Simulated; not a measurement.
The same group exchange along the group B, Al, In.

Isolated molecules relaxed with PBE0-D4/def2-TZVP; ΔE leaves out vibrations. CCSD(T)/CBS adds triple-zeta CCSD(T) − MP2 to the extrapolated MP2 energy (def2 sets, frozen cores). def2 core potentials past Kr. For In outer-core shells are correlated without core-valence functions, which leaves a few kJ/mol of doubt a bond. One conformer a species, not always the lowest.

Task: Order these by ΔE at CCSD(T)/CBS, lowest first. (An estimate is asked.)
A. `CNBO` + `N#COCO` → `BNC` + `N#COC(O)O`
B. `C[NH][InH][OH]` + `N#COCO` → `C[NH][InH2]` + `N#COC(O)O`
C. `C[NH][AlH][OH]` + `N#COCO` → `C[NH][AlH2]` + `N#COC(O)O`

Result: B (+14.8 kcal/mol), A (+32.6 kcal/mol), C (+39.0 kcal/mol).

Largest T1 diagnostic: 0.016, for `C[NH][InH2]`.

Wall-clock times of runs on species here: PBE0-D4/def2-TZVP vibrational analysis (7 runs), 28 s to 2.2 min each. They ran on 2 to 4 threads of various AMD EPYC and Arm Neoverse processors (where recorded). Some shared hosts; development build.
